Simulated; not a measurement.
Coupled-cluster diagnostics for Al₃S₃⁺.

Geometry of the singlet (r2SCAN-D4/def2-SVP):

Cartesian coordinates in Å:
```
Al 0.612 0.027 -1.289
Al 0.837 -0.054 1.154
Al -1.327 0.507 0.140
S -1.062 0.076 2.305
S 2.403 -0.781 -0.248
S -1.463 0.226 -2.062
```

Correlated methods freeze 30 core orbitals. Another isomer (singlet) lies 0.64 eV lower at PBE0-D4/def2-TZVP; other spin states weren't run for this one.

**Question.** Estimate the CCSD(T) correlation energy, the shares of MP2 and (T), T1 and the reference's ⟨S²⟩ for: charge 1, singlet, own geometry in def2-TZVPP; and the rough time on 4 threads of Arm Neoverse V1 on a shared host.

**Answer.** 
| state | basis | correlation (eV) | MP2 share (%) | (T) share (%) | T1 | ⟨S²⟩ (pure) | wall time |
| --- | --- | --- | --- | --- | --- | --- | --- |
| charge 1, singlet, own geometry | def2-TZVPP | -21.321 | 88.5 | 6.1 | 0.018 | 0.00 (0.00) | 88 s |
Customary marks for T1 are 0.02 (closed shells), 0.045 (open shells) and about 0.05 (3d metals). T1 stays under 0.02 throughout.
